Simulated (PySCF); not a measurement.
Species: 1,5-dichloropentane, C₅H₁₀Cl₂.
Bonds: Cl1–C2, C2–C3, C3–C4, C4–C5, C5–C6, C6–Cl7. Hydrogens: H8, H9 on C2; H10, H11 on C3; H12, H13 on C4; H14, H15 on C5; H16, H17 on C6.

The calculation used core-valence-separated Tamm–Dancoff BHandHLYP/aug-pcX-1 (pcseg-1 on H, def2-SVPD on Cl) in PySCF, non-relativistic, gas phase, PBE0-D3(BJ)/def2-SVP geometry.

Computed carbon K-edge spectrum, Gaussian lines of 0.5 eV full width, highest printed point 100; it ends one width below the last computed root. No empirical shift is added; at this level the pattern usually sits a few eV under experiment.

photon energy (eV), absorption and a bar:
```
    284.3          1 
    284.4          3 #
    284.5          8 ##
    284.6         22 ######
    284.7         44 #############
    284.8         72 ######################
    284.9         95 #############################
    285.0        100 ##############################
    285.1         84 #########################
    285.2         57 #################
    285.3         33 ##########
    285.4         19 ######
    285.5         17 #####
    285.6         23 #######
    285.7         31 #########
    285.8         39 ############
    285.9         45 #############
    286.0         51 ###############
    286.1         58 #################
    286.2         64 ###################
    286.3         63 ###################
    286.4         56 #################
    286.5         44 #############
    286.6         33 ##########
    286.7         27 ########
    286.8         26 ########
    286.9         28 ########
    287.0         31 #########
    287.1         34 ##########
```

Where are the maxima, and which lines make them up?

2 maxima:
- 285.0 eV: C2/C6 (sp3 C–Cl carbon), 284.97 eV, f = 0.137, sum of 2, 100 % of the height at the exact maximum
- 286.2 eV: C3/C5 (chain CH2 carbon), 286.32 eV, f = 0.060, sum of 2, 64 % of the height at the exact maximum; C4 (chain CH2 carbon), 286.14 eV, f = 0.015, 15 % of the height at the exact maximum; C4 (chain CH2 carbon), 286.08 eV, f = 0.017, 15 % of the height at the exact maximum

Further lines of some strength in the range: C3/C5, 285.78 eV, f = 0.039, sum of 2; C2/C6, 287.09 eV, f = 0.033, sum of 2.

Roots within 0.03 eV on the same or equivalent atoms count as one line; shares under 12 % aren't listed.

Vibrational structure and lifetime widths aren't in the curve. The ionisation threshold wasn't computed; near and above it a finite basis only mimics Rydberg series and continuum.

Shape of the structure used: `[Cl:1][CH2:2][CH2:3][CH2:4][CH2:5][CH2:6][Cl:7]`: Cl1–C2–C3–C4 -64°, C2–C3–C4–C5 179°, C3–C4–C5–C6 179°, C4–C5–C6–Cl7 -65°.

One conformer stands for the species.

The PySCF run behind this (17 atoms in its input) took 43 s (wall time) on one thread (processor not recorded).
